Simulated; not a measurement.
The numbers below are computed, except where a source is named.
Tc3+, 40 electrons, occupied as [Kr] 4d4. Code: a radial shooting solver on a logarithmic mesh with Libxc functionals. Model: Dirac Kohn-Sham, HCTH/407, spin-unpolarised, spherical densities, finite nucleus; open shells fill j = l - 1/2 first; Fermi nuclear charge, rms radius 4.4112 fm.

Unscreened Slater integrals over Kohn-Sham orbitals (hartree). Large and small components are both included. Empty in this configuration: 4d5/2.

F0(4d3/2,4d3/2): 0.60381
F2(4d3/2,4d3/2): 0.30527
F0(4d3/2,4p3/2): 0.67333
F2(4d3/2,4p3/2): 0.33479
G1(4d3/2,4p3/2): 0.42010
G3(4d3/2,4p3/2): 0.25743
F0(4d3/2,4p1/2): 0.67915
G1(4d3/2,4p1/2): 0.41680
F0(4d3/2,4s1/2): 0.69715
G2(4d3/2,4s1/2): 0.30529
F0(4d3/2,4d5/2): 0.60136
F2(4d3/2,4d5/2): 0.30403
G2(4d3/2,4d5/2): 0.30392
G4(4d3/2,4d5/2): 0.19956
F0(4p3/2,4p3/2): 0.77395
F2(4p3/2,4p3/2): 0.40812
F0(4p3/2,4p1/2): 0.78313
G2(4p3/2,4p1/2): 0.41206
F0(4p3/2,4s1/2): 0.81137
G1(4p3/2,4s1/2): 0.54985
F0(4p3/2,4d5/2): 0.66989
F2(4p3/2,4d5/2): 0.33219
G1(4p3/2,4d5/2): 0.41590
G3(4p3/2,4d5/2): 0.25480
F0(4p1/2,4p1/2): 0.79274
F0(4p1/2,4s1/2): 0.82226
G1(4p1/2,4s1/2): 0.56151
F0(4p1/2,4d5/2): 0.67560
G3(4p1/2,4d5/2): 0.25226
F0(4s1/2,4s1/2): 0.85575
F0(4s1/2,4d5/2): 0.69327
G2(4s1/2,4d5/2): 0.30110
F0(4d5/2,4d5/2): 0.59895
F2(4d5/2,4d5/2): 0.30285
F4(4d5/2,4d5/2): 0.19884

Run time: the run behind this took 0.2 s on one thread (processor not recorded).
